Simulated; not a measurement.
`C[SiH2]CF` + HBr → `FC[SiH2]Br` + CH₄ at 600 K and 1 bar (ligand exchange at the Si–C bond).

Isolated molecules relaxed with PBE0-D4/def2-TZVP; ΔE leaves out vibrations. CBS: MP2 limit from def2 TZ/QZ plus the TZ coupled-cluster correction, frozen cores. This one scheme is used for every species. For Br outer-core shells are correlated without core-valence functions, which leaves a few kJ/mol of doubt a bond. Scalar relativity is left out up to krypton. One conformer a species, not always the lowest.

| species | CCSD(T)/CBS energy (Eh) | H − E (kJ/mol) | S (J/(mol·K)) |
| --- | --- | --- | --- |
| `C[SiH2]CF` | -469.18360 | 276.7 | 413.5 |
| HBr | -2573.91920 | 33.5 | 219.1 |
| `FC[SiH2]Br` | -3002.67960 | 175.9 | 406.1 |
| CH₄ | -40.46206 | 140.4 | 215.7 |

H − E and S are ideal-gas, rigid-rotor, harmonic terms from PBE0-D4/def2-TZVP, for one conformer and one mirror image of each species. 1 Eh = 2625.50 kJ/mol, R = 8.31446 J/(mol·K).

Question: By hand: ΔE, ΔH, ΔS and ΔG.

Answer: ΔE = (-3002.67960) + (-40.46206) − (-469.18360) − (-2573.91920) = -0.03886 Eh = -102.0 kJ/mol. Δ(H − E) = 175.9 + 140.4 − 276.7 − 33.5 = 6.1, so ΔH = -95.9 kJ/mol. ΔS = 406.1 + 215.7 − 413.5 − 219.1 = -10.8 J/(mol·K). ΔG = -95.9 − 600 × (-10.8)/1000 = -89.4 kJ/mol.

Question: By hand: the equilibrium constant, and the temperature at which ΔG would vanish if ΔH and ΔS stayed fixed.

Answer: log₁₀ K = −ΔG/(RT ln 10) = 7.8. ΔG = 0 at ΔH/ΔS = 8880 K, far beyond where these terms or the molecules hold.

The number of gas molecules stays the same, so ΔS is small and ΔH decides. A doubt of 5 kJ/mol in ΔE shifts log₁₀ K by 0.4 here. Other conformers and mirror images would add mixing entropy, several J/(mol·K) or more a flexible species. These are equilibria of isolated gas molecules and say nothing of rates. Largest T1 diagnostic: 0.011 (customary marks: 0.02 for closed shells, 0.045 for open ones).

Wall-clock times of runs on species here (2 to 11 atoms): PBE0-D4/def2-TZVP relaxation (4 runs), 0.85 to 26 s each; PBE0-D4/def2-TZVP vibrational analysis (4 runs), 1.7 s to 3.1 min each. They ran on 2 to 4 threads of AMD EPYC 7R13 or Arm Neoverse V1 (where recorded). Some hosts were shared, so the times are rough. The program was a development build.
